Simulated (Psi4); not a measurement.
H₄F₄Ga₂N₂, singlet, at a GFN2-xTB geometry (such geometries of metal compounds can be far from the true shape); PBE/3-21G (Psi4 1.11).

Here is a job for Psi4.
```
memory 2 GB

molecule {
0 1
Ga    1.37827249   -0.04472846   -0.00935984
Ga   -1.37827249    0.04472846    0.00935984
N     0.04647022    1.43608524   -0.01979236
H     0.06017003    2.03189541   -0.84967820
H     0.07205032    2.05415564    0.79336359
F     2.25330853   -0.05244563    1.48518667
F     2.23161052   -0.09310143   -1.51564374
N    -0.04647022   -1.43608524    0.01979236
H    -0.07205032   -2.05415564   -0.79336359
H    -0.06017003   -2.03189541    0.84967820
F    -2.23161052    0.09310143    1.51564374
F    -2.25330853    0.05244563   -1.48518667
}

set {
  basis 3-21g
}

energy('pbe')
print_variables()
```

Predict the main parts of the log of this Psi4 run.


```
   => Loading Basis Set <=

    Name: 3-21G
    Role: ORBITAL
    Keyword: BASIS

         ---------------------------------------------------------
                                   SCF
               by Justin Turney, Rob Parrish, Andy Simmonett
                          and Daniel G. A. Smith
                              RKS Reference
         ---------------------------------------------------------

  ==> Geometry <==

    Molecular point group: ci
    Full point group: Ci

    Geometry (in Angstrom), charge = 0, multiplicity = 1:

       Center              X                  Y                   Z               Mass
    ------------   -----------------  -----------------  -----------------  -----------------
         GA           1.378272490000    -0.044728460000    -0.009359840000    68.925573500000
         GA          -1.378272490000     0.044728460000     0.009359840000    68.925573500000
         N            0.046470220000     1.436085240000    -0.019792360000    14.003074004430
         H            0.060170030000     2.031895410000    -0.849678200000     1.007825032230
         H            0.072050320000     2.054155640000     0.793363590000     1.007825032230
         F            2.253308530000    -0.052445630000     1.485186670000    18.998403162730
         F            2.231610520000    -0.093101430000    -1.515643740000    18.998403162730
         N           -0.046470220000    -1.436085240000     0.019792360000    14.003074004430
         H           -0.072050320000    -2.054155640000    -0.793363590000     1.007825032230
         H           -0.060170030000    -2.031895410000     0.849678200000     1.007825032230
         F           -2.231610520000     0.093101430000     1.515643740000    18.998403162730
         F           -2.253308530000     0.052445630000    -1.485186670000    18.998403162730

  Running in ci symmetry.

  Rotational constants: A =      0.06783  B =      0.02343  C =      0.02059 [cm^-1]
  Rotational constants: A =   2033.56331  B =    702.50547  C =    617.39994 [MHz]
  Nuclear repulsion = 1158.897364187243511

  Charge       = 0
  Multiplicity = 1
  Electrons    = 116
  Nalpha       = 58
  Nbeta        = 58

  ==> Algorithm <==

  SCF Algorithm Type is DF.
  DIIS enabled.
  MOM disabled.
  Fractional occupation disabled.
  Guess Type is SAD.
  Energy threshold   = 1.00e-06
  Density threshold  = 1.00e-06
  Integral threshold = 1.00e-12

  ==> Primary Basis <==

  Basis Set: 3-21G
    Blend: 3-21G
    Number of shells: 58
    Number of basis functions: 108
    Number of Cartesian functions: 108
    Spherical Harmonics?: false
    Max angular momentum: 2

  ==> DFT Potential <==

   => LibXC <=

    Version 7.1.2
    S. Lehtola, C. Steigemann, M. J. T. Oliveira, and M. A. L. Marques,  SoftwareX 7, 1–5 (2018) (10.1016/j.softx.2017.11.002)

   => Composite Functional: PBE <=

    PBE GGA Exchange-Correlation Functional

    J.P. Perdew et. al., Phys. Rev. Lett., 77(18), 3865-3868, 1996

    Deriv               =              1
    GGA                 =           TRUE
    Meta                =          FALSE

    Exchange Hybrid     =          FALSE
    MP2 Hybrid          =          FALSE

   => Exchange Functionals <=

    1.0000     XC_GGA_X_PBE

   => Correlation Functionals <=

    1.0000     XC_GGA_C_PBE

   => LibXC Density Thresholds  <==

    XC_GGA_C_PBE:  1.00E-12
    XC_GGA_X_PBE:  1.00E-15

   => Molecular Quadrature <=

    Radial Scheme          =       TREUTLER
    Pruning Scheme         =           NONE
    Nuclear Scheme         =       TREUTLER

    Blocking Scheme        =         OCTREE
    BS radius alpha        =              1
    Pruning alpha          =              1
    Radial Points          =             75
    Spherical Points       =            302
    Total Points           =         256180
    Total Blocks           =           1944
    Max Points             =            256
    Max Functions          =             89
    Weights Tolerance      =       1.00E-15

   => Loading Basis Set <=

    Name: (3-21G AUX)
    Role: JKFIT
    Keyword: DF_BASIS_SCF

  ==> Integral Setup <==

  SCF_SUBTYPE=INCORE selected. In-core MEM_DF algorithm will be used.
  Using in-core AOs.

  ==> MemDFJK: Density-Fitted J/K Matrices <==

    J tasked:                   Yes
    K tasked:                    No
    wK tasked:                   No
    Algorithm:                 Core
    Schwarz Cutoff:           1E-12
    Mask sparsity (%):      14.7805
    Fitting Condition:        1E-10

   => Auxiliary Basis Set <=

  Basis Set: (3-21G AUX)
    Blend: DEF2-UNIVERSAL-JKFIT
    Number of shells: 294
    Number of basis functions: 1380
    Number of Cartesian functions: 1380
    Spherical Harmonics?: false
    Max angular momentum: 5

  Minimum eigenvalue in the overlap matrix is 1.6099083195E-02.
  Reciprocal condition number of the overlap matrix is 3.6357372067E-03.
    Using symmetric orthogonalization.

  ==> Pre-Iterations <==

  SCF Guess: Superposition of Atomic Densities via on-the-fly atomic UHF (no occupation information).

   -------------------------
    Irrep   Nso     Nmo
   -------------------------
     Ag        54      54
     Au        54      54
   -------------------------
    Total     108     108
   -------------------------

  ==> Iterations <==

                           Total Energy        Delta E     RMS |[F,P]|

   @DF-RKS iter SAD: -4331.71004887548952   -4.33171e+03   0.00000e+00
   @DF-RKS iter   1: -4337.65429106596639   -5.94424e+00   2.00288e-02 DIIS/ADIIS
   @DF-RKS iter   2: -4337.93580731438578   -2.81516e-01   1.63368e-02 DIIS/ADIIS
   @DF-RKS iter   3: -4338.44023500644653   -5.04428e-01   1.07294e-02 DIIS/ADIIS
   @DF-RKS iter   4: -4338.64336212888975   -2.03127e-01   3.13822e-03 DIIS/ADIIS
   @DF-RKS iter   5: -4338.66425250902830   -2.08904e-02   8.10751e-04 DIIS/ADIIS
   @DF-RKS iter   6: -4338.66582127775564   -1.56877e-03   1.72336e-04 DIIS/ADIIS
   @DF-RKS iter   7: -4338.66588561107073   -6.43333e-05   1.37894e-05 DIIS
   @DF-RKS iter   8: -4338.66588629828584   -6.87215e-07   9.67885e-07 DIIS
  Energy and wave function converged.

  ==> Post-Iterations <==

   Electrons on quadrature grid:
      Ntotal   =  116.0000486835 ; deviation = 4.868e-05

    Orbital Energies [Eh]
    ---------------------

    Doubly Occupied:

       1Au  -368.560551     1Ag  -368.560535     2Au   -45.156174
       2Ag   -45.156152     3Au   -39.899248     3Ag   -39.898976
       4Ag   -39.898723     4Au   -39.898723     5Au   -39.898684
       5Ag   -39.898556     6Ag   -24.084520     6Au   -24.084377
       7Au   -24.084373     7Ag   -24.084306     8Ag   -13.977818
       8Au   -13.977481     9Ag    -5.229990     9Au    -5.229987
      10Ag    -3.534248    10Au    -3.534146    11Ag    -3.532820
      11Au    -3.532818    12Au    -3.532607    12Ag    -3.532600
      13Ag    -1.013609    13Au    -1.013212    14Ag    -1.006847
      14Au    -1.006656    15Ag    -0.837112    15Au    -0.827323
      16Au    -0.642676    17Au    -0.641708    16Ag    -0.640879
      18Au    -0.639719    17Ag    -0.638726    18Ag    -0.636247
      19Ag    -0.631511    19Au    -0.630563    20Ag    -0.630007
      20Au    -0.626599    21Ag    -0.490560    21Au    -0.490003
      22Ag    -0.481542    22Au    -0.413561    23Au    -0.370481
      23Ag    -0.357997    24Ag    -0.346644    25Ag    -0.329568
      24Au    -0.327385    25Au    -0.318883    26Au    -0.296392
      26Ag    -0.290500    27Au    -0.280285    27Ag    -0.277995
      28Au    -0.276651    28Ag    -0.275963    29Au    -0.275731
      29Ag    -0.269670

    Virtual:

      30Ag    -0.055373    30Au     0.003142    31Au     0.005012
      32Au     0.034343    31Ag     0.049549    32Ag     0.078970
      33Au     0.079996    33Ag     0.104766    34Ag     0.114432
      34Au     0.116285    35Au     0.118014    35Ag     0.134573
      36Au     0.208895    36Ag     0.210466    37Ag     0.217015
      38Ag     0.238212    37Au     0.239252    38Au     0.275597
      39Au     0.295980    39Ag     0.296980    40Ag     0.793914
      41Ag     0.895654    40Au     0.949597    41Au     0.952409
      42Ag     1.103193    43Ag     1.121407    42Au     1.129732
      43Au     1.137723    44Ag     1.218935    44Au     1.221469
      45Au     1.751245    45Ag     1.758071    46Ag     1.769606
      46Au     1.782103    47Au     1.851826    47Ag     1.867086
      48Ag     1.917346    48Au     1.949006    49Ag     1.984013
      49Au     2.013657    50Ag     2.013832    50Au     2.016583
      51Au     2.187735    51Ag     2.304778    52Ag     3.211761
      52Au     3.234994    53Ag     3.276690    53Au     3.286558
      54Au     5.836522    54Ag     5.920768

    Final Occupation by Irrep:
             Ag    Au
    DOCC [    29,   29 ]
    NA   [    29,   29 ]
    NB   [    29,   29 ]

  @DF-RKS Final Energy: -4338.66588629828584

   => Energetics <=

    Nuclear Repulsion Energy =           1158.8973641872435110
    One-Electron Energy =               -8368.1338105485883716
    Two-Electron Energy =                3076.7621112541964976
    DFT Exchange-Correlation Energy =    -206.1915511911377052
    Empirical Dispersion Energy =           0.0000000000000000
    VV10 Nonlocal Energy =                  0.0000000000000000
    Total Energy =                      -4338.6658862982858409

Computation Completed

Properties will be evaluated at   0.000000,   0.000000,   0.000000 [a0]

Properties computed using the SCF density matrix

 Multipole Moments:

 ------------------------------------------------------------------------------------
     Multipole            Electronic (a.u.)      Nuclear  (a.u.)        Total (a.u.)
 ------------------------------------------------------------------------------------

 L = 1.  Multiply by 2.5417464519 to convert [e a0] to [Debye]
 Dipole X            :          0.0000000            0.0000000            0.0000000
 Dipole Y            :          0.0000000           -0.0000000           -0.0000000
 Dipole Z            :          0.0000000            0.0000000            0.0000000
 Magnitude           :                                                    0.0000000

 ------------------------------------------------------------------------------------

  Variable Map:
  ----------------------------------------------------------------------------
  "CURRENT ENERGY"              =>   -4338.665886298286
  "CURRENT REFERENCE ENERGY"    =>   -4338.665886298286
  "DD SOLVATION ENERGY"         =>       0.000000000000
  "DFT FUNCTIONAL TOTAL ENERGY" =>   -4338.665886298286
  "DFT TOTAL ENERGY"            =>   -4338.665886298286
  "DFT VV10 ENERGY"             =>       0.000000000000
  "DFT XC ENERGY"               =>    -206.191551191138
  "GRID ELECTRONS ALPHA"        =>      58.000024341760
  "GRID ELECTRONS BETA"         =>      58.000024341760
  "GRID ELECTRONS TOTAL"        =>     116.000048683521
  "NUCLEAR REPULSION ENERGY"    =>    1158.897364187244
  "ONE-ELECTRON ENERGY"         =>   -8368.133810548588
  "PCM POLARIZATION ENERGY"     =>       0.000000000000
  "PE ENERGY"                   =>       0.000000000000
  "SCF ITERATION ENERGY"        =>   -4338.665886298286
  "SCF ITERATIONS"              =>       8.000000000000
  "SCF TOTAL ENERGY"            =>   -4338.665886298286
  "TWO-ELECTRON ENERGY"         =>    3076.762111254196
  "XC GRID RADIAL POINTS"       =>      75.000000000000
  "XC GRID SPHERICAL POINTS"    =>     302.000000000000
  "XC GRID TOTAL POINTS"        =>  256180.000000000000

  Array Variable Map:
  ----------------------------------------------------------------------------
  "CURRENT DIPOLE"              =>       0.000000000000 ... 0.000000000000 1 by 3
  "SCF DIPOLE"                  =>       0.000000000000 ... 0.000000000000 1 by 3
  "SCF TOTAL ENERGIES"          =>   -4331.710048875490 ... -4338.665886298286 1 by 9
```
